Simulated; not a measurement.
Reactions of CH$_{6}$AlB, SMILES `B[CH2][AlH2]`.

Calculated with an electronic-structure code (gas phase, PBE0-D4/def2-TZVP geometries, no zero-point term in ΔE). CCSD(T)/CBS is the MP2 limit (def2-TZVPP, def2-QZVPP) plus CCSD(T) − MP2 in def2-TZVPP, frozen cores. This one scheme is used for every species. DFT in def2-TZVPP. One conformer a species, not always the lowest. Close contacts that the SMILES don't draw, and that count in the energies: Cl···Al 2.57 Å in `O[Si](F)([AlH2])CCl`; Al···N 2.27 Å in `BNC[CH2][AlH2]`.

| reaction | CCSD(T)/CBS(def2) (kJ/mol) |
| --- | --- |
| `B[CH2][AlH2]` + `Cl[SiH]1N[SiH2]1` → `BN1[SiH2][SiH]1Cl` + `[CH3][AlH2]` | -74 |
| `B[CH2][AlH2]` + `O[SiH](F)CCl` → `O[Si](F)([AlH2])CCl` + `BC` | 32 |
| `B[CH2][AlH2]` + `C=CC` → `C/C=[CH]/[AlH2]` + `BC` | ? |
| `B[CH2][AlH2]` + `C[SiH](N)CS` → `C[SiH](N)[CH2][AlH2]` + `BCS` | 33 |
| `B[CH2][AlH2]` + `[OH][Al]([OH])[F]` → `B[O][Al]([OH])[F]` + `[CH3][AlH2]` | -96 |
| `B[CH2][AlH2]` + `O=CN[SiH3]` → `O=C[N]([AlH2])[SiH3]` + `BC` | ? |
| `B[CH2][AlH2]` + `BNC` → `BNC[CH2][AlH2]` + BH₃ | 73 |

(1) Fill in the missing values. (An estimate is asked.)

Largest T1 diagnostic: 0.015, for `O=C[N]([AlH2])[SiH3]`.

Answers

(1) The calculation gave: `B[CH2][AlH2]` + `C=CC` → `C/C=[CH]/[AlH2]` + `BC`: +24.4 kJ/mol; `B[CH2][AlH2]` + `O=CN[SiH3]` → `O=C[N]([AlH2])[SiH3]` + `BC`: -58.2 kJ/mol.

Wall times of runs on species here (4 to 15 atoms): PBE0-D4/def2-TZVPP single point (19 runs), 0.45 to 6 s each; PBE0-D4/def2-TZVP vibrational analysis (16 runs), 3.5 s to 5 min each. They ran on 2 to 4 threads of various Arm Neoverse and Intel Xeon processors (where recorded). Some hosts were shared, so the times are rough. The program was a development build.
